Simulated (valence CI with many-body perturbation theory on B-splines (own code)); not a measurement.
**Forbidden lines of Bh35+**

Computed by valence CI with perturbative core correlation (CI+MBPT): four valence electrons over a frozen Dirac-Fock core [Xe] 4f14, a basis of 9 s, 9 p, 10 d, 8 f, 5 g, 3 h, 1 i functions for each j, with the one-electron correlation potential Σ1, the two-electron term Σ2, the three-electron term Σ3, Breit, model QED; selected CI, second order for the rest (own B-spline code, finite nucleus).

The last digits are not significant, and no measured levels were compared; by estimate large intervals hold to a few tenths of a per cent, small ones and those within an open d or f shell to about a per cent. The list stops below the first excitations out of the core. Only levels of the ground parity were solved; by the run's estimate the other parity begins above the list, which can be wrong where configurations are misplaced.

Lines 51 to 100 of 100 in falling wavelength, among levels below 117.748 eV, chosen from the decays that carry over 1 % of a level's rate. Wavelengths and rates use the calculated energies. Electric multipoles are in the length gauge, E1 and E2 with the static RPA response of the core. S is in atomic units (e²a₀⁴ for E2 and M2, e²a₀⁶ for E3), for M1 in squared Bohr magnetons. Weak lines are less certain than strong ones. Lines between different terms over intervals too small for the method are left out, as are lines whose strength nearly cancels. The highest levels of a list are the least certain.

Levels are named by their leading jj configuration (3d3/2^4 stands for four electrons in 3d with j = 3/2), which in mixed levels can hold well under half, so a name can repeat and another be missing. Letters in brackets count levels of one name in rising energy.

```csv
λ vac (Å),Upper,Lower,Type,A (s⁻¹),S (a.u.)
412.5,(5d3/2^2 5d5/2^2) J=3 [b],(5d3/2^3 5d5/2) J=2,M1,4.27e+03,7.78e-02
408.0,(5d3/2 5d5/2^3) J=3 [b],(5d3/2^2 5d5/2^2) J=2 [b],M1,5.68e+04,1.00e+00
406.1,(5d3/2 5d5/2^3) J=2 [a],(5d3/2^2 5d5/2^2) J=3 [b],M1,1.29e+05,1.60e+00
405.8,(5d3/2 5d5/2^3) J=5,(5d3/2^2 5d5/2^2) J=5,M1,7.51e+04,2.05e+00
404.7,(5d3/2 5d5/2^3) J=1 [b],(5d3/2^2 5d5/2^2) J=2 [c],M1,1.17e+05,8.61e-01
404.3,(5d3/2 5d5/2^3) J=3 [b],(5d3/2^2 5d5/2^2) J=4 [b],M1,4.36e+04,7.47e-01
402.2,(5d3/2^2 5d5/2^2) J=3 [b],(5d3/2^3 5d5/2) J=4,M1,1.18e+05,1.99e+00
401.8,(5d3/2^2 5d5/2^2) J=2 [b],(5d3/2^3 5d5/2) J=2,M1,6.48e+04,7.79e-01
401.7,(5d3/2 5d5/2^3) J=3 [c],(5d3/2^2 5d5/2^2) J=2 [c],M1,8.64e+04,1.45e+00
401.2,(5d3/2 5d5/2^3) J=6,(5d3/2^2 5d5/2^2) J=5,M1,1.27e+05,3.94e+00
397.5,(5d3/2 5d5/2^3) J=3 [b],(5d3/2^2 5d5/2^2) J=3 [b],M1,1.27e+05,2.06e+00
396.3,(5d3/2 5d5/2^3) J=3 [a],(5d3/2^2 5d5/2^2) J=2 [a],M1,3.20e+05,5.17e+00
395.5,(5d3/2^2 5d5/2^2) J=4 [b],(5d3/2^3 5d5/2) J=4,M1,1.04e+03,2.14e-02
394.8,(5d3/2 5d5/2^3) J=2 [a],(5d3/2^2 5d5/2^2) J=1,M1,4.70e+04,5.36e-01
390.7,(5d3/2^3 5d5/2) J=2,(5d3/2^4) J=0,E2,8.86e+02,3.60e-02
387.8,(5d3/2 5d5/2^3) J=2 [b],(5d3/2^2 5d5/2^2) J=2 [c],M1,1.35e+05,1.46e+00
384.3,(5d3/2 5d5/2^3) J=5,(5d3/2^2 5d5/2^2) J=4 [a],M1,4.72e+04,1.09e+00
379.9,(5d3/2 5d5/2^3) J=1 [a],(5d3/2^2 5d5/2^2) J=0 [a],M1,2.46e+05,1.50e+00
378.7,(5d3/2 5d5/2^3) J=1 [a],(5d3/2^2 5d5/2^2) J=2 [a],M1,2.77e+05,1.67e+00
368.4,(5d3/2^2 5d5/2^2) J=2 [c],(5d3/2^3 5d5/2) J=3,M1,1.99e+05,1.84e+00
364.3,(5d3/2 5d5/2^3) J=2 [a],(5d3/2^2 5d5/2^2) J=3 [a],M1,1.11e+05,9.94e-01
364.0,(5d3/2 5d5/2^3) J=0,(5d3/2^2 5d5/2^2) J=1,M1,2.55e+05,4.56e-01
361.1,(5d3/2 5d5/2^3) J=1 [b],(5d3/2^2 5d5/2^2) J=2 [b],M1,8.33e+03,4.36e-02
358.8,(5d3/2^2 5d5/2^2) J=2 [c],(5d3/2^3 5d5/2) J=2,M1,6.90e+04,5.91e-01
357.4,(5d3/2 5d5/2^3) J=3 [b],(5d3/2^2 5d5/2^2) J=3 [a],M1,3.36e+04,3.98e-01
355.9,(5d3/2 5d5/2^3) J=3 [c],(5d3/2^2 5d5/2^2) J=4 [b],M1,1.40e+04,1.64e-01
354.3,(5d3/2 5d5/2^3) J=3 [b],(5d3/2^2 5d5/2^2) J=4 [a],M1,3.74e+04,4.31e-01
353.8,(5d3/2^2 5d5/2^2) J=4 [c],(5d3/2^3 5d5/2) J=3,M1,7.19e+04,1.06e+00
349.1,(5d3/2^2 5d5/2^2) J=2 [b],(5d3/2^3 5d5/2) J=1,M1,8.19e+03,6.46e-02
347.7,(5d3/2 5d5/2^3) J=2 [b],(5d3/2^2 5d5/2^2) J=2 [b],M1,8.03e+03,6.26e-02
347.2,(5d3/2 5d5/2^3) J=4 [b],(5d3/2^2 5d5/2^2) J=3 [b],M1,8.26e+04,1.15e+00
344.4,(5d3/2 5d5/2^3) J=1 [b],(5d3/2^2 5d5/2^2) J=1,M1,6.15e+04,2.79e-01
342.2,(5d3/2 5d5/2^3) J=3 [b],(5d3/2^2 5d5/2^2) J=2 [a],M1,7.52e+03,7.82e-02
340.0,(5d3/2 5d5/2^3) J=2 [b],(5d3/2^2 5d5/2^2) J=3 [b],M1,2.36e+04,1.72e-01
332.1,(5d3/2 5d5/2^3) J=2 [b],(5d3/2^2 5d5/2^2) J=1,M1,5.39e+04,3.66e-01
328.0,(5d3/2 5d5/2^3) J=4 [b],(5d3/2^2 5d5/2^2) J=5,M1,9.76e+04,1.15e+00
320.0,(5d3/2^2 5d5/2^2) J=2 [d],(5d3/2^3 5d5/2) J=3,M1,3.80e+03,2.31e-02
320.0,(5d3/2^2 5d5/2^2) J=2 [d],(5d3/2^3 5d5/2) J=3,E2,1.71e+03,2.56e-02
319.0,(5d3/2 5d5/2^3) J=3 [c],(5d3/2^2 5d5/2^2) J=3 [a],M1,1.85e+04,1.56e-01
316.2,(5d3/2 5d5/2^3) J=4 [b],(5d3/2^2 5d5/2^2) J=3 [a],M1,5.46e+03,5.76e-02
313.8,(5d3/2 5d5/2^3) J=4 [b],(5d3/2^2 5d5/2^2) J=4 [a],M1,2.45e+04,2.53e-01
312.8,(5d3/2^2 5d5/2^2) J=2 [d],(5d3/2^3 5d5/2) J=2,M1,7.73e+03,4.38e-02
312.8,(5d3/2^2 5d5/2^2) J=2 [d],(5d3/2^3 5d5/2) J=2,E2,5.34e+02,7.15e-03
310.2,(5d3/2 5d5/2^3) J=2 [b],(5d3/2^2 5d5/2^2) J=3 [a],M1,4.05e+04,2.24e-01
309.5,(5d3/2 5d5/2^3) J=1 [b],(5d3/2^2 5d5/2^2) J=0 [a],M1,2.24e+04,7.38e-02
308.7,(5d3/2 5d5/2^3) J=1 [b],(5d3/2^2 5d5/2^2) J=2 [a],M1,7.32e+04,2.39e-01
279.9,(5d3/2^2 5d5/2^2) J=2 [d],(5d3/2^3 5d5/2) J=1,M1,5.51e+02,2.24e-03
278.1,(5d3/2^2 5d5/2^2) J=0 [b],(5d3/2^3 5d5/2) J=2,E2,5.24e+03,7.78e-03
251.8,(5d3/2^2 5d5/2^2) J=0 [b],(5d3/2^3 5d5/2) J=1,M1,6.28e+04,3.71e-02
173.7,(5d3/2^2 5d5/2^2) J=2 [d],(5d3/2^4) J=0,E2,8.82e+02,6.23e-04
```

Timing: the run behind this took 2 min on one thread of Arm Neoverse V2. The host was shared with other jobs.
